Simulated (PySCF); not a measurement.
Rh(Cp)(CO)2 (C7H5O2Rh), SMILES [O+]#[C-]->[Rh+]<-[C-]#[O+].c1cc[cH-]c1 (of its parts, which are bonded in the computed structure), neutral, multiplicity 1. Atoms are numbered in the order given.

```xyz
15

Rh     0.1173     0.1447    -0.0083
C     -0.1440    -2.1116     0.2274
C     -0.6507    -1.7900    -1.0626
C     -1.7299    -0.8818    -0.8640
C     -1.9796    -0.7582     0.5557
C     -1.0021    -1.5119     1.2271
H      0.6941    -2.7751     0.4352
H     -0.2526    -2.1246    -2.0176
H     -2.3337    -0.4300    -1.6497
H     -2.7700    -0.1672     1.0137
H     -0.8922    -1.6168     2.3046
O      2.8880     0.6483     1.0644
C      1.8300     0.4688     0.6538
O     -0.0937     2.9519    -1.0825
C     -0.0032     1.8850    -0.6658
```

Geometry: B3LYP-D3(BJ)/def2-SVP. The multiplicity is an assumed one; other spin states were not compared. The isomer is the one that the SMILES or the coordinates give; other isomers of the formula were not compared. The def2 effective core potentials stand for the cores of Rh; spin–orbit coupling is left out.

All values below come from PBE/def2-SVP run with PySCF.

ESP charges are fitted to the potential on shells at 1.4 to 2.0 van der Waals radii. Atomic charges (e):

```tsv
atom	ESP fit	Löwdin
Rh1	-0.58	-0.81
C2	0.04	…
C3	-0.30	…
C4	0.05	…
C5	-0.17	…
C6	-0.15	…
H7	0.14	…
H8	0.20	…
H9	0.14	…
H10	0.18	…
H11	0.17	…
O12	-0.19	0.05
C13	0.33	…
O14	-0.19	0.05
C15	0.33	…
```

Task: Complete the blanks. (An estimate is asked for; the answer gives what the named calculation found.)

Result: 
- C2, Löwdin: 0.03
- C3, Löwdin: 0.01
- C4, Löwdin: 0.03
- C5, Löwdin: 0.02
- C6, Löwdin: 0.02
- H7, Löwdin: 0.05
- H8, Löwdin: 0.05
- H9, Löwdin: 0.05
- H10, Löwdin: 0.05
- H11, Löwdin: 0.05
- C13, Löwdin: 0.17
- C15, Löwdin: 0.17
